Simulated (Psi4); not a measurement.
C3H3, charge +1, singlet, geometry from GFN2-xTB (a state made from the parent by changing its charge); Psi4 1.11 with CCSD(T)/cc-pVDZ.

Here is a job for Psi4.
```
memory 2 GB

molecule {
1 1
  C     1.25797872    0.12602999    0.41916556
  C     0.09546177    0.00580433    0.03329170
  C    -1.16600528   -0.11676867   -0.38853805
  H     2.26494815    0.24117708    0.74906539
  H    -1.66396864    0.70751037   -0.89936708
  H    -1.72559073   -1.03908139   -0.23321361
}

set basis cc-pvdz
set freeze_core true
set mp2_type conv
set scf_type pk
set puream true
set d_convergence 1e-8

energy('ccsd(t)')
print_variables()
```

Q: What does Psi4 print? Leave out banner, timings and long lists.

A: 
```
   => Loading Basis Set <=

    Name: CC-PVDZ
    Role: ORBITAL
    Keyword: BASIS

         ---------------------------------------------------------
                                   SCF
               by Justin Turney, Rob Parrish, Andy Simmonett
                          and Daniel G. A. Smith
                              RHF Reference
         ---------------------------------------------------------

  ==> Geometry <==

    Molecular point group: c1
    Full point group: C1

    Geometry (in Angstrom), charge = 1, multiplicity = 1:

       Center              X                  Y                   Z               Mass
    ------------   -----------------  -----------------  -----------------  -----------------
         C            1.229385387956     0.123731718914     0.409414654949    12.000000000000
         C            0.066868437956     0.003506058914     0.023540794949    12.000000000000
         C           -1.194598612044    -0.119066941086    -0.398288955051    12.000000000000
         H            2.236354817956     0.238878808914     0.739314484949     1.007825032230
         H           -1.692561972044     0.705212098914    -0.909117985051     1.007825032230
         H           -1.754184062044    -1.041379661086    -0.242964515051     1.007825032230

  Running in c1 symmetry.

  Rotational constants: A =      9.56136  B =      0.32449  C =      0.31384 [cm^-1]
  Rotational constants: A = 286642.50442  B =   9727.89237  C =   9408.58959 [MHz]
  Nuclear repulsion =   53.703275363916859

  Charge       = 1
  Multiplicity = 1
  Electrons    = 20
  Nalpha       = 10
  Nbeta        = 10

  ==> Algorithm <==

  SCF Algorithm Type is PK.
  DIIS enabled.
  MOM disabled.
  Fractional occupation disabled.
  Guess Type is SAD.
  Energy threshold   = 1.00e-08
  Density threshold  = 1.00e-08
  Integral threshold = 1.00e-12

  ==> Primary Basis <==

  Basis Set: CC-PVDZ
    Blend: CC-PVDZ
    Number of shells: 27
    Number of basis functions: 57
    Number of Cartesian functions: 60
    Spherical Harmonics?: true
    Max angular momentum: 2

  ==> Integral Setup <==

  Using in-core PK algorithm.
   Calculation information:
      Number of atoms:                   6
      Number of AO shells:              27
      Number of primitives:             81
      Number of atomic orbitals:        60
      Number of basis functions:        57

      Integral cutoff                 1.00e-12
      Number of threads:                 1

  Performing in-core PK
  Using 2734062 doubles for integral storage.
  We computed 71395 shell quartets total.
  Whereas there are 71631 unique shell quartets.

  ==> DiskJK: Disk-Based J/K Matrices <==

    J tasked:                  Yes
    K tasked:                  Yes
    wK tasked:                  No
    Schwarz Cutoff:          1E-12

  Minimum eigenvalue in the overlap matrix is 3.2796671116E-04.
  Reciprocal condition number of the overlap matrix is 7.3687709850E-05.
    Using symmetric orthogonalization.

  ==> Pre-Iterations <==

  SCF Guess: Superposition of Atomic Densities via on-the-fly atomic UHF (no occupation information).

   -------------------------
    Irrep   Nso     Nmo
   -------------------------
     A         57      57
   -------------------------
    Total      57      57
   -------------------------

  ==> Iterations <==

                        Total Energy        Delta E     RMS |[F,P]|

   @RHF iter SAD:  -114.30295102867768   -1.14303e+02   0.00000e+00
   @RHF iter   1:  -114.91857205918717   -6.15621e-01   3.61635e-03 ADIIS/DIIS
   @RHF iter   2:  -114.95314206755049   -3.45700e-02   1.28528e-03 ADIIS/DIIS
   @RHF iter   3:  -114.95723710457250   -4.09504e-03   5.60587e-04 ADIIS/DIIS
   @RHF iter   4:  -114.95812341549686   -8.86311e-04   1.35518e-04 ADIIS/DIIS
   @RHF iter   5:  -114.95821679563802   -9.33801e-05   8.14032e-05 DIIS
   @RHF iter   6:  -114.95825033245941   -3.35368e-05   3.54381e-05 DIIS
   @RHF iter   7:  -114.95826372369224   -1.33912e-05   1.51041e-05 DIIS
   @RHF iter   8:  -114.95826621648720   -2.49279e-06   5.99011e-06 DIIS
   @RHF iter   9:  -114.95826654864302   -3.32156e-07   1.71144e-06 DIIS
   @RHF iter  10:  -114.95826656448720   -1.58442e-08   2.08032e-07 DIIS
   @RHF iter  11:  -114.95826656464654   -1.59332e-10   3.59354e-08 DIIS
   @RHF iter  12:  -114.95826656465007   -3.53850e-12   4.59171e-09 DIIS
  Energy and wave function converged.

  ==> Post-Iterations <==

    Orbital Energies [Eh]
    ---------------------

    Doubly Occupied:

[...]
      10A     -0.668157

    Virtual:

[...]
    Final Occupation by Irrep:
              A
    DOCC [    10 ]
    NA   [    10 ]
    NB   [    10 ]

  @RHF Final Energy:  -114.95826656465007

   => Energetics <=

    Nuclear Repulsion Energy =             53.7032753639168590
    One-Electron Energy =                -254.3090470878691747
    Two-Electron Energy =                  85.6475051593022556
    Total Energy =                       -114.9582665646500743

Computation Completed

Properties will be evaluated at   0.000000,   0.000000,   0.000000 [a0]

Properties computed using the SCF density matrix

 Multipole Moments:

 ------------------------------------------------------------------------------------
     Multipole            Electronic (a.u.)      Nuclear  (a.u.)        Total (a.u.)
 ------------------------------------------------------------------------------------

 L = 1.  Multiply by 2.5417464519 to convert [e a0] to [Debye]
 Dipole X            :          0.8395839           -1.1347048           -0.2951209
 Dipole Y            :          0.0725080           -0.0912052           -0.0186973
 Dipole Z            :          0.2843330           -0.3869574           -0.1026244
 Magnitude           :                                                    0.3130139

 ------------------------------------------------------------------------------------

 MINTS: Wrapper to libmints.
   by Justin Turney

   Calculation information:
[...]
	One-electron energy          =    -77.58822539895161
	Two-electron energy          =     31.98566941197263
	Reference energy             =   -114.95826656464975

            **************************
            *                        *
            *        CCENERGY        *
            *                        *
            **************************

    Nuclear Rep. energy (wfn)     =   53.703275363916859
    SCF energy          (wfn)     = -114.958266564650074
    Reference energy    (file100) = -114.958266564649747

    Input parameters:
    -----------------
    Wave function   =     CCSD_T
    Reference wfn   =     RHF
    Brueckner       =     No
    Maxiter         =     50
    R_Convergence   =     1.0e-07
    E_Convergence   =     1.0e-06
    Restart         =     Yes
    DIIS            =     Yes
    AO Basis        =     NONE
    ABCD            =     NEW
    Cache Level     =     2
    Cache Type      =     LOW
    Print Level     =     1
    Num. of threads =     1
    # Amps to Print =     10
    Print MP2 Amps? =     No
    Analyze T2 Amps =     No
    Print Pair Ener =     No
    Local CC        =     No
    SCS-MP2         =     False
    SCSN-MP2        =     False
    SCS-CCSD        =     False

MP2 correlation energy -0.3515776999478820
                Solving CC Amplitude Equations
                ------------------------------
  Iter             Energy              RMS        T1Diag      D1Diag    New D1Diag    D2Diag
  ----     ---------------------    ---------   ----------  ----------  ----------   --------
     0        -0.351577699947882    0.000e+00    0.000000    0.000000    0.000000    0.178495
     1        -0.363464033429872    7.550e-02    0.014536    0.046226    0.046226    0.174792
     2        -0.376696033828415    3.015e-02    0.016402    0.050852    0.050852    0.190414
     3        -0.380770046390442    1.365e-02    0.020256    0.063362    0.063362    0.196954
     4        -0.380856126085688    4.110e-03    0.021272    0.066321    0.066321    0.199373
     5        -0.380888965880134    1.308e-03    0.021546    0.067262    0.067262    0.200048
     6        -0.380883217486334    4.463e-04    0.021606    0.067426    0.067426    0.200138
     7        -0.380879850567734    2.161e-04    0.021616    0.067443    0.067443    0.200154
     8        -0.380881696760666    9.983e-05    0.021625    0.067465    0.067465    0.200157
     9        -0.380880726920642    3.853e-05    0.021627    0.067467    0.067467    0.200148
    10        -0.380880808103446    1.346e-05    0.021627    0.067467    0.067467    0.200143
    11        -0.380880961999934    4.289e-06    0.021628    0.067467    0.067467    0.200142
    12        -0.380881046450647    1.215e-06    0.021628    0.067466    0.067466    0.200142
    13        -0.380881093897584    3.557e-07    0.021628    0.067467    0.067467    0.200142
    14        -0.380881099435893    1.331e-07    0.021628    0.067467    0.067467    0.200142
    15        -0.380881101832408    5.760e-08    0.021628    0.067467    0.067467    0.200142

    Iterations converged.

    Largest TIA Amplitudes:
              5   4         0.0562303858
              5  10         0.0350284764
              6   1        -0.0284078359
              4   1        -0.0149119832
              6   9         0.0147185159
              6  17        -0.0131702199
              5  16         0.0108131237
              6  14        -0.0088700351
              6  26         0.0080455006
              4   5         0.0067866516

    Largest TIjAb Amplitudes:
      5   5   0   0        -0.1226352192
      6   6   1   1        -0.0955361526
      5   5   4   4        -0.0486128284
      5   6   0   1        -0.0459864984
      6   5   1   0        -0.0459864984
      5   6   4   1        -0.0348957592
      6   5   1   4        -0.0348957592
      6   6   1  13        -0.0319840348
      6   6  13   1        -0.0319840348
      6   6   1   5         0.0277398066

    SCF energy       (wfn)                    = -114.958266564650074
    Reference energy (file100)                = -114.958266564649747

    Opposite-spin MP2 correlation energy      =   -0.268696029893710
    Same-spin MP2 correlation energy          =   -0.082881670054172
    Singles MP2 correlation energy            =   -0.000000000000000
    MP2 correlation energy                    =   -0.351577699947882
      * MP2 total energy                      = -115.309844264597629

    Opposite-spin CCSD correlation energy     =   -0.306145921457869
    Same-spin CCSD correlation energy         =   -0.074735180374539
    Singles CCSD correlation energy           =    0.000000000000000
    CCSD correlation energy                   =   -0.380881101832408
      * CCSD total energy                     = -115.339147666482148

            **************************
            *                        *
            *        CCTRIPLES       *
            *                        *
            **************************

    Wave function   =    CCSD_T
    Reference wfn   =      RHF

    Nuclear Rep. energy (wfn)                =   53.703275363916859
    SCF energy          (wfn)                = -114.958266564650074
    Reference energy    (file100)            = -114.958266564649747
    CCSD energy         (file100)            =   -0.380881101832408
    Total CCSD energy   (file100)            = -115.339147666482148

    Number of ijk index combinations:               84
    Approx. words needed per explicit thread:          415292
    Number of threads for explicit ijk threading:    1

    MKL num_threads set to 1 for explicit threading.

    (T) energy                                =   -0.018025044152296
      * CCSD(T) total energy                  = -115.357172710634444

  Variable Map:
  ----------------------------------------------------------------------------
[...]
  Array Variable Map:
  ----------------------------------------------------------------------------
[...]
[...]
```
